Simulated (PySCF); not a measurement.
HfO₂, charge -1, doublet, geometry from GFN2-xTB (such geometries of metal compounds can be far from the true shape) (the multiplicity is a formal guess) (core potentials on Hf) (in this run its highest filled SCF level lies above zero, so its values depend strongly on the basis, on diffuse functions most of all). Base run: PySCF with R2SCAN/def2-SV(P).

Input for PySCF:
```python
from pyscf import gto, scf, dft

mol = gto.Mole()
mol.atom = '''
    Hf    0.07930449   -0.00091257    0.09359019
    O     0.87529993    0.28197236   -1.46253691
    O    -1.58904031   -0.27375928    0.62022524
'''
mol.basis = 'def2-sv(p)'
mol.ecp = {'Hf': 'def2-sv(p)'}
mol.charge = -1
mol.spin = 1
mol.verbose = 4
mol.build()

mf = dft.UKS(mol)
mf.xc = 'r2scan'
mf.kernel()
```

Each row names what was changed in the base input (with any setting that the change needs).

```csv
change,ΔE vs base (kcal/mol),<S^2>,SCF cycles,outcome
base,0.000,0.754,14,converged
reference = restricted open-shell,0.233,0.750,13,converged
charge = -2; multiplicity = 1,78.6,0.000,12,converged
charge = 0; multiplicity = 1,45.89,0.000,11,converged
charge = 0; multiplicity = 3,63.5,2.010,12,converged
charge = 1; multiplicity = 2,241.0,0.772,12,converged
charge = -1; multiplicity = 4,49.68,3.758,18,converged
charge = -1; multiplicity = 6,172.9,8.764,18,converged
charge = -1; multiplicity = 4; reference = restricted open-shell,52.21,3.750,18,converged
charge = -1; multiplicity = 6; reference = restricted open-shell,-,-,50,not converged
```

Open shells are given as the SCF converged; they aren't shown to be the lowest states, and a large step between rows can be another state.

All states are at the same geometry, so the differences are vertical. Another spin state of an ion may lie lower. Anions depend strongly on diffuse functions, and one that lies above the neutral species isn't bound at this level. A row whose <S^2> is well above S(S+1) is a mixture of spin states.
